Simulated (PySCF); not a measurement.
PySCF job for Si(F)2(Me)2 (C2H6F2Si), SMILES C[Si](F)(F)C, PBE/def2-TZVP. Geometry optimised at ωB97X-D3(BJ)/def2-SVP.

```python
import numpy as np
from pyscf import gto, scf, dft, lo
from pyscf.data import radii
from pyscf.prop.polarizability import rks as pol

mol = gto.M(
    atom='''
    C     1.56485356    0.00000001    0.96188782
    Si    0.00000000    0.00000000   -0.02752018
    C    -1.56485356   -0.00000000    0.96188782
    F     0.00000001   -1.29547269   -1.01003330
    F    -0.00000001    1.29547268   -1.01003331
    H     1.61960580    0.89212423    1.60586361
    H     2.44477443    0.00000001    0.29988684
    H     1.61960581   -0.89212422    1.60586361
    H    -2.44477443   -0.00000001    0.29988683
    H    -1.61960581    0.89212422    1.60586360
    H    -1.61960581   -0.89212422    1.60586362
    ''',
    basis='def2-TZVP',
    charge=0,
    spin=0,
    symmetry=True,
    max_memory=1600,
    verbose=4,
)
mf = dft.RKS(mol, xc='pbe').density_fit(auxbasis='def2-universal-jkfit')
mf.grids.level = 3
mf.conv_tol = 1e-10
mf.max_cycle = 100
mf.kernel()
mf.analyze()

# [left out here: the lines that compute and print the populations, bond orders and multipoles]
```

Log of the run:

```
PySCF version 2.14.0

[INPUT] verbose = 4
[INPUT] num. atoms = 11
[INPUT] num. electrons = 50
[INPUT] charge = 0
[INPUT] spin (= nelec alpha-beta = 2S) = 0
[INPUT] symmetry True subgroup None
[INPUT] Mole.unit = angstrom
[INPUT] Symbol           X                Y                Z      unit          X                Y                Z       unit  Magmom
[INPUT]  1 C      1.564853560000   0.000000010000   0.961887820000 AA    2.957144653451   0.000000018897   1.817704542355 Bohr   0.0
[INPUT]  2 Si     0.000000000000   0.000000000000  -0.027520180000 AA    0.000000000000   0.000000000000  -0.052005603099 Bohr   0.0
[INPUT]  3 C     -1.564853560000   0.000000000000   0.961887820000 AA   -2.957144653451   0.000000000000   1.817704542355 Bohr   0.0
[INPUT]  4 F      0.000000010000  -1.295472690000  -1.010033300000 AA    0.000000018897  -2.448088585954  -1.908686313691 Bohr   0.0
[INPUT]  5 F     -0.000000010000   1.295472680000  -1.010033310000 AA   -0.000000018897   2.448088567056  -1.908686332588 Bohr   0.0
[INPUT]  6 H      1.619605800000   0.892124230000   1.605863610000 AA    3.060611391757   1.685870463788   3.034642416305 Bohr   0.0
[INPUT]  7 H      2.444774430000   0.000000010000   0.299886840000 AA    4.619954109040   0.000000018897   0.566703995961 Bohr   0.0
[INPUT]  8 H      1.619605810000  -0.892124220000   1.605863610000 AA    3.060611410654  -1.685870444891   3.034642416305 Bohr   0.0
[INPUT]  9 H     -2.444774430000  -0.000000010000   0.299886830000 AA   -4.619954109040  -0.000000018897   0.566703977064 Bohr   0.0
[INPUT] 10 H     -1.619605810000   0.892124220000   1.605863600000 AA   -3.060611410654   1.685870444891   3.034642397408 Bohr   0.0
[INPUT] 11 H     -1.619605810000  -0.892124220000   1.605863620000 AA   -3.060611410654  -1.685870444891   3.034642435203 Bohr   0.0

nuclear repulsion = 254.08004319829
point group symmetry = C2v
symmetry origin: [-3.77945213e-10 -7.55890488e-10 -2.26767134e-09]
symmetry axis x: [ 1.00000000e+00 -4.50790710e-09  7.07337255e-10]
symmetry axis y: [-4.50790710e-09 -1.00000000e+00  4.59616212e-09]
symmetry axis z: [-7.07337234e-10  4.59616216e-09  1.00000000e+00]
num. orbitals of irrep A1 = 69
num. orbitals of irrep A2 = 30
num. orbitals of irrep B1 = 51
num. orbitals of irrep B2 = 47
number of shells = 81
number of NR pGTOs = 295
number of NR cGTOs = 197
basis = def2-TZVP
ecp = {}


[settings echo left out]
init E= -568.907038379224
HOMO (B1) = -0.361762334801513  LUMO (A1) = -0.0260002001656345  gap/eV = 9.13655
cycle= 1 E= -568.678754729982  delta_E= 0.228  |g|= 0.951  |ddm|= 2.55
HOMO (B1) = -0.181667866848811  LUMO (A1) = 0.0272021755900925  gap/eV = 5.68364
cycle= 2 E= -568.323082852795  delta_E= 0.356  |g|= 1.76  |ddm|= 1.86
HOMO (B1) = -0.26514103806919  LUMO (A1) = 0.00822689691933205  gap/eV = 7.43872
cycle= 3 E= -568.834810312626  delta_E= -0.512  |g|= 0.222  |ddm|= 1.33
HOMO (B1) = -0.283069943637477  LUMO (A1) = 0.0020124187723314  gap/eV = 7.75749
cycle= 4 E= -568.844750156813  delta_E= -0.00994  |g|= 0.0463  |ddm|= 0.162
HOMO (B1) = -0.279462519345516  LUMO (A1) = 0.00320327886866833  gap/eV = 7.69173
cycle= 5 E= -568.845197590932  delta_E= -0.000447  |g|= 0.00535  |ddm|= 0.0299
HOMO (B1) = -0.279647210310152  LUMO (A1) = 0.003101843626663  gap/eV = 7.69399
cycle= 6 E= -568.845201303715  delta_E= -3.71e-06  |g|= 0.00136  |ddm|= 0.003
HOMO (B1) = -0.279566945863955  LUMO (A1) = 0.00313963244056199  gap/eV = 7.69284
cycle= 7 E= -568.845201667823  delta_E= -3.64e-07  |g|= 0.000276  |ddm|= 0.00117
HOMO (B1) = -0.279598194261967  LUMO (A1) = 0.00312702440300033  gap/eV = 7.69335
cycle= 8 E= -568.845201688856  delta_E= -2.1e-08  |g|= 4.95e-05  |ddm|= 0.000294
HOMO (B1) = -0.27959633663272  LUMO (A1) = 0.00312626159192261  gap/eV = 7.69327
cycle= 9 E= -568.845201689487  delta_E= -6.31e-10  |g|= 1.42e-05  |ddm|= 6.27e-05
HOMO (B1) = -0.279597586831486  LUMO (A1) = 0.00312615372682262  gap/eV = 7.69330
cycle= 10 E= -568.845201689542  delta_E= -5.47e-11  |g|= 9.52e-07  |ddm|= 1.46e-05
HOMO (B1) = -0.279597268259176  LUMO (A1) = 0.00312630730929295  gap/eV = 7.69330
Extra cycle  E= -568.845201689541  delta_E= 9.09e-13  |g|= 9.77e-07  |ddm|= 1.82e-06
converged SCF energy = -568.845201689541
**** SCF Summaries ****
Total Energy =                        -568.845201689540659
Nuclear Repulsion Energy =             254.080043198289673
One-electron Energy =                -1292.581829630910079
Two-electron Energy =                  469.656584743079804
Two-electron Coulomb Energy =          524.245187109783160
DFT Exchange-Correlation Energy =      -54.588602366703356
HOMO-LUMO gap [eV] =                     7.693300351748240
Wave-function symmetry = A1
occupancy for each irrep:     A1   A2   B1   B2
                              11    2    6    6
**** MO energy ****
MO #1 (A1 #1), energy= -65.4505783802458 occ= 2
MO #2 (B2 #1), energy= -24.2398781159246 occ= 2
MO #3 (A1 #2), energy= -24.2398766217688 occ= 2
MO #4 (B1 #1), energy= -9.88174965581927 occ= 2
[...]
pop of  0 C 4f-1          0.00003
pop of  0 C 4f+0          0.00005
pop of  0 C 4f+1          0.00005
pop of  0 C 4f+2          0.00217
pop of  0 C 4f+3          0.00009
pop of  1 Si 1s           1.99998
pop of  1 Si 2s           1.99958
pop of  1 Si 3s           0.87726
pop of  1 Si 4s           0.00767
pop of  1 Si 5s           0.00058
pop of  1 Si 2px          1.99981
pop of  1 Si 2py          1.99979
pop of  1 Si 2pz          1.99980
pop of  1 Si 3px          0.69955
pop of  1 Si 3py          0.40011
pop of  1 Si 3pz          0.50335
pop of  1 Si 4px          0.01011
pop of  1 Si 4py          0.01335
pop of  1 Si 4pz          0.01238
pop of  1 Si 5px          0.00135
pop of  1 Si 5py          0.00225
pop of  1 Si 5pz          0.00183
pop of  1 Si 6px          0.00020
pop of  1 Si 6py          0.00021
pop of  1 Si 6pz          0.00019
pop of  1 Si 3dxy         0.01048
pop of  1 Si 3dyz         0.00759
pop of  1 Si 3dz^2        0.01026
pop of  1 Si 3dxz         0.01277
pop of  1 Si 3dx2-y2      0.01063
pop of  1 Si 4dxy         0.00239
pop of  1 Si 4dyz         0.00568
pop of  1 Si 4dz^2        0.00242
pop of  1 Si 4dxz         0.00341
pop of  1 Si 4dx2-y2      0.00453
pop of  1 Si 4f-3         0.00057
pop of  1 Si 4f-2         0.00132
pop of  1 Si 4f-1         0.00127
pop of  1 Si 4f+0         0.00012
pop of  1 Si 4f+1         0.00041
pop of  1 Si 4f+2         0.00127
pop of  1 Si 4f+3         0.00026
pop of  2 C 1s            1.99985
pop of  2 C 2s            1.08987
pop of  2 C 3s            0.00192
pop of  2 C 4s            0.00308
pop of  2 C 5s            0.00025
pop of  2 C 2px           1.22263
pop of  2 C 2py           1.13798
pop of  2 C 2pz           1.17348
pop of  2 C 3px           0.00208
pop of  2 C 3py           0.00212
pop of  2 C 3pz           0.00151
pop of  2 C 4px           0.00052
pop of  2 C 4py           0.00027
pop of  2 C 4pz           0.00050
pop of  2 C 3dxy          0.00053
pop of  2 C 3dyz          0.00106
pop of  2 C 3dz^2         0.00039
pop of  2 C 3dxz          0.00130
pop of  2 C 3dx2-y2       0.00144
pop of  2 C 4dxy          0.00029
pop of  2 C 4dyz          0.00038
pop of  2 C 4dz^2         0.00019
pop of  2 C 4dxz          0.00028
pop of  2 C 4dx2-y2       0.00034
pop of  2 C 4f-3          0.00001
pop of  2 C 4f-2          0.00005
pop of  2 C 4f-1          0.00003
pop of  2 C 4f+0          0.00005
pop of  2 C 4f+1          0.00005
pop of  2 C 4f+2          0.00217
pop of  2 C 4f+3          0.00009
pop of  3 F 1s            1.99995
pop of  3 F 2s            1.84772
pop of  3 F 3s            0.00198
pop of  3 F 4s            0.00052
pop of  3 F 5s            0.00006
pop of  3 F 2px           1.92539
pop of  3 F 2py           1.82881
pop of  3 F 2pz           1.86481
pop of  3 F 3px           0.00261
pop of  3 F 3py           0.00082
pop of  3 F 3pz           0.00151
pop of  3 F 4px           0.00012
pop of  3 F 4py           0.00071
pop of  3 F 4pz           0.00039
pop of  3 F 3dxy          0.00106
pop of  3 F 3dyz          0.00316
pop of  3 F 3dz^2         0.00130
pop of  3 F 3dxz          0.00067
pop of  3 F 3dx2-y2       0.00171
pop of  3 F 4dxy          0.00017
pop of  3 F 4dyz          0.00060
pop of  3 F 4dz^2         0.00021
pop of  3 F 4dxz          0.00011
pop of  3 F 4dx2-y2       0.00031
pop of  3 F 4f-3          0.00004
pop of  3 F 4f-2          0.00003
pop of  3 F 4f-1          0.00007
pop of  3 F 4f+0          0.00003
pop of  3 F 4f+1          0.00000
pop of  3 F 4f+2          0.00009
pop of  3 F 4f+3          0.00002
pop of  4 F 1s            1.99995
pop of  4 F 2s            1.84772
pop of  4 F 3s            0.00198
pop of  4 F 4s            0.00052
pop of  4 F 5s            0.00006
pop of  4 F 2px           1.92539
pop of  4 F 2py           1.82881
pop of  4 F 2pz           1.86481
pop of  4 F 3px           0.00261
pop of  4 F 3py           0.00082
pop of  4 F 3pz           0.00151
pop of  4 F 4px           0.00012
pop of  4 F 4py           0.00071
pop of  4 F 4pz           0.00039
pop of  4 F 3dxy          0.00106
pop of  4 F 3dyz          0.00316
pop of  4 F 3dz^2         0.00130
pop of  4 F 3dxz          0.00067
pop of  4 F 3dx2-y2       0.00171
pop of  4 F 4dxy          0.00017
pop of  4 F 4dyz          0.00060
pop of  4 F 4dz^2         0.00021
pop of  4 F 4dxz          0.00011
pop of  4 F 4dx2-y2       0.00031
pop of  4 F 4f-3          0.00004
pop of  4 F 4f-2          0.00003
pop of  4 F 4f-1          0.00007
pop of  4 F 4f+0          0.00003
pop of  4 F 4f+1          0.00000
pop of  4 F 4f+2          0.00009
pop of  4 F 4f+3          0.00002
pop of  5 H 1s            0.85067
pop of  5 H 2s            0.00345
pop of  5 H 3s            0.00236
pop of  5 H 2px           0.00011
pop of  5 H 2py           0.00036
pop of  5 H 2pz           0.00022
pop of  6 H 1s            0.84631
pop of  6 H 2s            0.00418
pop of  6 H 3s            0.00247
pop of  6 H 2px           0.00040
pop of  6 H 2py           0.00002
pop of  6 H 2pz           0.00021
pop of  7 H 1s            0.85067
pop of  7 H 2s            0.00345
pop of  7 H 3s            0.00236
pop of  7 H 2px           0.00011
pop of  7 H 2py           0.00036
pop of  7 H 2pz           0.00022
pop of  8 H 1s            0.84631
pop of  8 H 2s            0.00418
pop of  8 H 3s            0.00247
pop of  8 H 2px           0.00040
pop of  8 H 2py           0.00002
pop of  8 H 2pz           0.00021
pop of  9 H 1s            0.85067
pop of  9 H 2s            0.00345
pop of  9 H 3s            0.00236
pop of  9 H 2px           0.00011
pop of  9 H 2py           0.00036
pop of  9 H 2pz           0.00022
pop of  10 H 1s           0.85067
pop of  10 H 2s           0.00345
pop of  10 H 3s           0.00236
pop of  10 H 2px          0.00011
pop of  10 H 2py          0.00036
pop of  10 H 2pz          0.00022
 [note: PySCF takes these on meta-Lowdin orbitals]
 ** Mulliken atomic charges  **
charge of    0C =     -0.64471
charge of    1Si =      1.39528
charge of    2C =     -0.64471
charge of    3F =     -0.48500
charge of    4F =     -0.48500
charge of    5H =      0.14283
charge of    6H =      0.14641
charge of    7H =      0.14283
charge of    8H =      0.14641
charge of    9H =      0.14283
charge of   10H =      0.14283
Dipole moment(X, Y, Z, Debye): -0.00000, -0.00000,  2.42622
Mulliken charges [-0.4829  0.718  -0.4829 -0.2977 -0.2977  0.137   0.1475  0.137   0.1475
  0.137   0.137 ] spin [0. 0. 0. 0. 0. 0. 0. 0. 0. 0. 0.]
lowdin charges [-0.4339 -0.0157 -0.4339  0.0217  0.0217  0.1393  0.1415  0.1393  0.1415
  0.1393  0.1393] spin [0. 0. 0. 0. 0. 0. 0. 0. 0. 0. 0.]
meta_lowdin charges [-0.6447  1.3953 -0.6447 -0.485  -0.485   0.1428  0.1464  0.1428  0.1464
  0.1428  0.1428] spin [0. 0. 0. 0. 0. 0. 0. 0. 0. 0. 0.]
IAO charges [-0.7858  1.5747 -0.7858 -0.519  -0.519   0.171   0.1755  0.171   0.1755
  0.171   0.171 ] spin [0. 0. 0. 0. 0. 0. 0. 0. 0. 0. 0.]
bond order C1-Si2: Mayer 1.016, Wiberg (Lowdin) 1.204
bond order Si2-C3: Mayer 1.016, Wiberg (Lowdin) 1.204
bond order Si2-F4: Mayer 1.128, Wiberg (Lowdin) 1.684
bond order Si2-F5: Mayer 1.128, Wiberg (Lowdin) 1.684
bond order C1-H6: Mayer 0.937, Wiberg (Lowdin) 0.892
bond order Si2-H6: Mayer 0.029, Wiberg (Lowdin) 0.100
bond order C1-H7: Mayer 0.944, Wiberg (Lowdin) 0.891
bond order C1-H8: Mayer 0.937, Wiberg (Lowdin) 0.892
bond order Si2-H8: Mayer 0.029, Wiberg (Lowdin) 0.100
bond order C3-H9: Mayer 0.944, Wiberg (Lowdin) 0.891
bond order Si2-H10: Mayer 0.029, Wiberg (Lowdin) 0.100
bond order C3-H10: Mayer 0.937, Wiberg (Lowdin) 0.892
bond order Si2-H11: Mayer 0.029, Wiberg (Lowdin) 0.100
bond order C3-H11: Mayer 0.937, Wiberg (Lowdin) 0.892
dipole / D [-0.     -0.      2.4262] traceless quadrupole (Buckingham) / D A [[ 4.2836  0.      0.    ]
 [ 0.     -3.5205 -0.    ]
 [ 0.     -0.     -0.7631]]
ESP charges [-0.8368  1.102  -0.8368 -0.3443 -0.3443  0.2074  0.2152  0.2074  0.2152
  0.2074  0.2074]
Isotropic polarizability 48.6964598628
Polarizability anisotropy 9.15133596797
```

Self-consistency was reached.

Cost: around 60 core-seconds (rough).
